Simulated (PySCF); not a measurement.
Input for PySCF:
```python
from pyscf import gto, scf, dft, tdscf

mol = gto.M(
    atom='''
C    -0.001662    0.754022   -0.000887
C     1.288373    1.021459   -0.013454
Cl   -0.624479   -0.849898    0.006946
H    -0.773014    1.508554    0.005532
H     2.034912    0.246855   -0.019613
H     1.633983    2.039976   -0.017955
''',
    basis='6-31g*',
    charge=0,
    spin=0,
    verbose=4,
)

mf = dft.RKS(mol)
mf.xc = 'wb97x'
mf.kernel()
td = mf.TDDFT()
td.nstates = 5
td.kernel()
td.analyze()
```

Task: What does this run give for the HOMO energy, number of basis functions, HOMO-LUMO gap, nuclear repulsion energy?

Result: 
The HOMO energy is -9.77 eV and the number of basis functions is 52. The HOMO-LUMO gap is 12.30 eV and the nuclear repulsion energy is 89.4439 Eh.
